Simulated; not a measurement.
Reaction (ligand exchange at the Al–O bond): `C[O][Al]([F])[Br]` + NH₃ → `[NH2][Al]([F])[Br]` + CH₃OH

Computed with an electronic-structure code on PBE0-D4/def2-TZVP structures; ΔE is electronic, products minus reactants. CCSD(T)/CBS is the MP2 limit (def2-TZVPP, def2-QZVPP) plus CCSD(T) − MP2 in def2-TZVPP, frozen cores. This one scheme is used for every species. DFT in def2-TZVPP. For Br outer-core shells are correlated without core-valence functions, which leaves a few kJ/mol of doubt a bond. Scalar relativity is left out up to krypton. One conformer a species, not always the lowest.

| level | ΔE (eV) |
| --- | --- |
| PBE-D4 | 0.36 |
| BLYP-D4 | 0.41 |
| r2SCAN-D4 | 0.40 |
| r2SCANh-D4 | 0.39 |
| CAM-B3LYP-D4 | 0.40 |
| BHLYP | 0.39 |
| RPA@PBE/def2-TZVPP | 0.40 |
| CCSD(T)/def2-TZVPP | 0.40 |

**Question.** What does CCSD(T)/CBS give? (Best estimate.)

**Answer.** Computed: +0.39 eV. The listed levels differ from it by -0.03, 0.02, 0.01, 0.00, 0.01, 0.00, 0.01, 0.01 eV.

Largest T1 diagnostic among the species: 0.010.

Leaving LDA and LC-ωPBE aside and taking each functional with its dispersion term where it has one, the values, not all of them listed here, spread over 0.06 eV, from HSE06-D4 to BHLYP-D4.

CCSD(T)/CBS has its own doubt, a few kJ/mol and more with outer-core shells, so smaller differences from it don't rank the levels.

Wall times of runs on species here (4 to 8 atoms): LC-wPBE/def2-TZVPP single point, 0.75 s on 2 threads; PBE0-D4/def2-TZVP vibrational analysis (4 runs), 7.5 s to 2.2 min each on 2 to 4 threads. The processor was AMD EPYC 7R13 (where recorded). Some hosts were shared with other jobs. The program was a development build.
